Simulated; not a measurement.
Values are calculated unless marked as measured or tabulated.
Fr LVIII, configuration [Ar] 3d10 4s2 (the NIST ground configuration). Code: a radial shooting solver on a logarithmic mesh with Libxc functionals. Model: scalar-relativistic Kohn-Sham, SCAN, spin-polarised, spherical densities, finite nucleus; meta-GGA in the generalised Kohn-Sham scheme; Fermi nuclear charge, rms radius 5.6951 fm.

Radial electron density D(r) = 4 pi r^2 rho(r):

| r (bohr) | D(r) (e/bohr) |
|---|---|
| 0.0005785 | 7.627 |
| 0.0006522 | 9.077 |
| 0.0007354 | 10.78 |
| 0.0008225 | 12.64 |
| 0.0009274 | 14.95 |
| 0.001046 | 17.64 |
| 0.001179 | 20.75 |
| 0.001329 | 24.33 |
| 0.001487 | 28.15 |
| 0.001676 | 32.77 |
| 0.00189 | 38.00 |
| 0.002131 | 43.83 |
| 0.002403 | 50.29 |
| 0.002709 | 57.35 |
| 0.00303 | 64.42 |
| 0.003417 | 72.42 |
| 0.003852 | 80.71 |
| 0.004343 | 89.09 |
| 0.004897 | 97.28 |
| 0.005477 | 104.5 |
| 0.006176 | 111.3 |
| 0.006963 | 116.9 |
| 0.007851 | 120.9 |
| 0.008852 | 123.0 |
| 0.009901 | 123.2 |
| 0.01116 | 121.4 |
| 0.01259 | 118.1 |
| 0.01419 | 113.9 |
| 0.016 | 109.9 |
| 0.0179 | 107.4 |
| 0.02018 | 107.2 |
| 0.02275 | 110.5 |
| 0.02565 | 117.9 |
| 0.02892 | 128.7 |
| 0.03261 | 141.4 |
| 0.03648 | 152.7 |
| 0.04113 | 161.3 |
| 0.04637 | 163.9 |
| 0.05228 | 159.3 |
| 0.05895 | 148.6 |
| 0.06593 | 136.2 |
| 0.07434 | 124.9 |
| 0.08382 | 120.0 |
| 0.0945 | 123.0 |
| 0.1066 | 131.6 |
| 0.1192 | 139.4 |
| 0.1344 | 140.7 |
| 0.1515 | 130.3 |
| 0.1708 | 108.8 |
| 0.1926 | 81.42 |
| 0.2154 | 56.92 |
| 0.2429 | 36.67 |
| 0.2739 | 23.62 |
| 0.3088 | 15.75 |
| 0.3482 | 10.43 |
| 0.3925 | 6.283 |
| 0.4391 | 3.358 |
| 0.495 | 1.385 |
| 0.5582 | 0.4415 |
| 0.6293 | 0.1053 |
| 0.7096 | 0.01821 |
| 0.7936 | 0.002562 |
| 0.8948 | 0.0002137 |

D(r) has 3 maxima, at r = 0.00944, 0.0456, 0.129 bohr, and minima at 0.0192, 0.0852 bohr, inside which lie 1.89, 11.05 electrons.

The calculation behind this took 0.49 s (wall time) on one thread (processor not recorded).
